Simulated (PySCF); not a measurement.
C6H12N (charge +1).
SMILES: `C=C[C@H]1CCC[NH2+]1`

Vertical excitations from PySCF (density fitting, frozen core in the response, grid level 2 and gas phase unless stated; continuum runs use non-equilibrium linear response for the excitations) on a GFN2-xTB geometry. Reference run:

```json
{"settings": "PBE0/def2-SVPD, full TDDFT, 6 singlets", "S1, eV (f)": "6.68 (0.014)", "S2, eV (f)": "7.50 (0.149)", "S3, eV (f)": "7.93 (0.238)", "S4, eV (f)": "8.25 (0.004)", "S5, eV (f)": "8.30 (0.001)", "S6, eV (f)": "8.49 (0.018)", "T1, eV (Tamm–Dancoff)": "4.55", "mean α (au)": "70.6"}
```

Task: What do these settings give: (1) KT2/pcseg-1, TDA, 1 singlet; (2) B3LYP/3-21G, IEF-PCM chloroform, grid level 1, full TDDFT, 25 singlets?

Result: 
| settings | S1, eV (f) | S2, eV (f) | S3, eV (f) | S4, eV (f) | S5, eV (f) | S6, eV (f) | T1, eV (Tamm–Dancoff) | mean α (au) |
| --- | --- | --- | --- | --- | --- | --- | --- | --- |
| KT2/pcseg-1, TDA, 1 singlet | 5.81 (0.007) | – | – | – | – | – | 4.66 | 67.5 |
| B3LYP/3-21G, IEF-PCM chloroform, grid level 1, full TDDFT, 25 singlets | 7.98 (0.147) | 8.15 (0.365) | 8.51 (0.000) | 8.95 (0.020) | 9.02 (0.025) | 9.56 (0.008) | 4.80 | 70.2 |

(1) S1 moves by -0.87 eV; functional, basis and response scheme change together, so the shift can't be laid on one. (2) S1 moves by +1.30 eV; functional, basis and environment change together, so the shift can't be laid on one. States are counted by energy in each run and needn't keep their character from row to row.

KT2 was designed for NMR shieldings or shifts; total energies of different functionals aren't comparable.

Task: Give the leading configurations of S1 (H = HOMO, L = LUMO) and the HOMO–LUMO gap of each run.

Result: 
```csv
settings,S1 configurations (weight),S1 (eV),orbital gap (eV),S1 − gap (eV)
"PBE0/def2-SVPD, full TDDFT, 6 singlets","H→L 0.88, H→L+1 0.11",6.68,7.79,-1.11
"KT2/pcseg-1, TDA, 1 singlet","H→L 0.75, H→L+1 0.25",5.81,5.73,+0.08
"B3LYP/3-21G, IEF-PCM chloroform, grid level 1, full TDDFT, 25 singlets","H→L+1 0.66, H→L 0.32",7.98,7.89,+0.09
```

One conformer (not necessarily the lowest) at the GFN2-xTB geometry, without vibrations or thermal averaging.

Timing: 3 timed runs behind this (inputs of 19 atoms) took 18 s to 1.7 min of wall time each, on one thread of Arm Neoverse V2 (where recorded). Of these: TDDFT B3LYP/3-21G, 18 s; TDDFT PBE0/def2-SVPD, 1.7 min. This isn't a like-for-like benchmark. Some hosts were shared with other jobs, which can slow a run.
